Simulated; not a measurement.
Exchange energies: the exact (Fock) value of the Kohn-Sham orbitals and density-functional approximations, as 100 (|E| - |E exact|)/|E exact|, negative where the magnitude is too small. Species: Lu2+ [Xe] 4f14 6s1; Sr [Kr] 5s2; B2+ [He] 2s1; Be3+ 1s1; Lr2+ [Rn] 5f14 7s1. Method: non-relativistic Kohn-Sham, PBE, spin-polarised, spherical densities, point nucleus; computed with a radial shooting solver on a logarithmic mesh with Libxc functionals. Every spin shell is full or empty, so the densities are truly spherical. Functionals are evaluated on that one density, not self-consistently.

\begin{tabular}{lrrrrr}
functional & Lu2+ & Sr & B2+ & Be3+ & Lr2+ \\ \hline
exact (hartree) & -282.129 & -101.876 & -3.21950 & -1.24382 & -519.490 \\
LDA & -3.82 & -5.43 & -13.35 & -14.18 & -3.36 \\
B88 & +0.30 & +0.06 & -0.27 & -0.78 & +0.08 \\
RPBE & +0.01 & -0.17 & +0.38 & -0.30 & -0.21 \\
PW91 & +0.27 & +0.02 & -0.93 & -1.69 & +0.06 \\
OPTX & +1.97 & +0.92 & -0.10 & -0.53 & +2.22 \\
WC & -0.44 & -0.95 & -3.29 & -3.95 & -0.53 \\
B86b & +0.24 & +0.06 & -0.34 & -1.04 & +0.01 \\
G96 & +0.68 & +0.32 & -0.09 & -0.33 & +0.51 \\
EV93 & -0.25 & -0.07 & +4.49 & +3.84 & -0.54 \\
SCAN & +0.25 & +0.23 & -0.06 & +0.05 & +0.01 \\
r2SCAN & +0.01 & -0.05 & -0.10 & +0.05 & -0.22 \\
MS2 & -0.45 & -0.46 & +0.47 & +0.07 & -0.65 \\
Tao-Mo & -0.62 & -0.69 & +0.52 & +0.08 & -0.80 \\
TASK & -1.79 & -2.44 & -1.38 & +0.05 & -1.62 \\
\end{tabular}

Run times: 5 timed runs behind this took 0.1 to 0.52 s of wall time each (median 0.28 s), on one thread (processor not recorded).
